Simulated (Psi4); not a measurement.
C7H7, charge +1, singlet, at a GFN2-xTB geometry (a state made from the parent by changing its charge); Psi4 with HF/6-31G.

Psi4 was given this input:
```
memory 2 GB

molecule {
1 1
C     2.45724885    0.07247037    0.29911185
C     0.99650364   -0.02105102    0.11433441
C     0.16754823   -1.04043041   -0.05353149
C    -1.11023011   -1.33331955   -0.22560119
C    -1.88058950   -0.15144632   -0.23411092
C    -1.23284951    1.05981521   -0.07258126
C     0.13044809    1.12322324    0.09256531
H     2.73765242   -0.38849595    1.24711163
H     2.96828971   -0.46859874   -0.49690543
H     2.79229410    1.10532260    0.29963118
H    -1.55625303   -2.30561255   -0.34638888
H    -2.94793155   -0.24089871   -0.36705030
H    -1.80766655    1.97601840   -0.07662313
H     0.64513671    2.06669590    0.21910488
}

set {
  basis 6-31g
}

energy('scf')
print_variables()
```

The log (banner, timings and long lists left out):

```
   => Loading Basis Set <=

    Name: 6-31G
    Role: ORBITAL
    Keyword: BASIS

         ---------------------------------------------------------
                                   SCF
               by Justin Turney, Rob Parrish, Andy Simmonett
                          and Daniel G. A. Smith
                              RHF Reference
         ---------------------------------------------------------

  ==> Geometry <==

    Molecular point group: c1
    Full point group: C1

    Geometry (in Angstrom), charge = 1, multiplicity = 1:

       Center              X                  Y                   Z               Mass
    ------------   -----------------  -----------------  -----------------  -----------------
         C            2.488102423068     0.091478495354     0.304329942931    12.000000000000
         C            1.027357213068    -0.002042894646     0.119552502931    12.000000000000
         C            0.198401803068    -1.021422284646    -0.048313397069    12.000000000000
         C           -1.079376536932    -1.314311424646    -0.220383097069    12.000000000000
         C           -1.849735926932    -0.132438194646    -0.228892827069    12.000000000000
         C           -1.201995936932     1.078823335354    -0.067363167069    12.000000000000
         C            0.161301663068     1.142231365354     0.097783402931    12.000000000000
         H            2.768505993068    -0.369487824646     1.252329722931     1.007825032230
         H            2.999143283068    -0.449590614646    -0.491687337069     1.007825032230
         H            2.823147673068     1.124330725354     0.304849272931     1.007825032230
         H           -1.525399456932    -2.286604424646    -0.341170787069     1.007825032230
         H           -2.917077976932    -0.221890584646    -0.361832207069     1.007825032230
         H           -1.776812976932     1.995026525354    -0.071405037069     1.007825032230
         H            0.675990283068     2.085704025354     0.224322972931     1.007825032230

  Running in c1 symmetry.

  Rotational constants: A =      0.21186  B =      0.08226  C =      0.05991 [cm^-1]
  Rotational constants: A =   6351.53244  B =   2466.20967  C =   1796.17334 [MHz]
  Nuclear repulsion =  261.370217989874902

  Charge       = 1
  Multiplicity = 1
  Electrons    = 48
  Nalpha       = 24
  Nbeta        = 24

  ==> Algorithm <==

  SCF Algorithm Type is DF.
  DIIS enabled.
  MOM disabled.
  Fractional occupation disabled.
[...]
   @DF-RHF iter   2:  -268.67906274781762   -7.83238e-02   2.25222e-03 DIIS/ADIIS
   @DF-RHF iter   3:  -268.69760559697659   -1.85428e-02   7.38724e-04 DIIS/ADIIS
   @DF-RHF iter   4:  -268.70068006230110   -3.07447e-03   1.91125e-04 DIIS/ADIIS
   @DF-RHF iter   5:  -268.70099409476711   -3.14032e-04   7.97839e-05 DIIS
   @DF-RHF iter   6:  -268.70107378349394   -7.96887e-05   2.46324e-05 DIIS
   @DF-RHF iter   7:  -268.70108215322932   -8.36974e-06   1.21122e-05 DIIS
   @DF-RHF iter   8:  -268.70108355010291   -1.39687e-06   4.64130e-06 DIIS
   @DF-RHF iter   9:  -268.70108376667901   -2.16576e-07   2.16766e-06 DIIS
   @DF-RHF iter  10:  -268.70108382901446   -6.23355e-08   7.72506e-07 DIIS
  Energy and wave function converged.

  ==> Post-Iterations <==

    Orbital Energies [Eh]
    ---------------------

    Doubly Occupied:

[...]
    Virtual:

[...]
    Final Occupation by Irrep:
              A
    DOCC [    24 ]
    NA   [    24 ]
    NB   [    24 ]

  @DF-RHF Final Energy:  -268.70108382901446

   => Energetics <=

    Nuclear Repulsion Energy =            261.3702179898749023
    One-Electron Energy =                -868.5632291172962596
    Two-Electron Energy =                 338.4919272984069494
    Total Energy =                       -268.7010838290144648

Computation Completed

Properties will be evaluated at   0.000000,   0.000000,   0.000000 [a0]

Properties computed using the SCF density matrix

 Multipole Moments:

 ------------------------------------------------------------------------------------
     Multipole            Electronic (a.u.)      Nuclear  (a.u.)        Total (a.u.)
 ------------------------------------------------------------------------------------

 L = 1.  Multiply by 2.5417464519 to convert [e a0] to [Debye]
 Dipole X            :         -2.8210275            2.8569353            0.0359078
 Dipole Y            :         -2.3261914            1.7600875           -0.5661039
 Dipole Z            :         -0.5101847            0.4831780           -0.0270068
 Magnitude           :                                                    0.5678841

 ------------------------------------------------------------------------------------

  Variable Map:
  ----------------------------------------------------------------------------
[...]
  Array Variable Map:
  ----------------------------------------------------------------------------
[...]
[...]
```
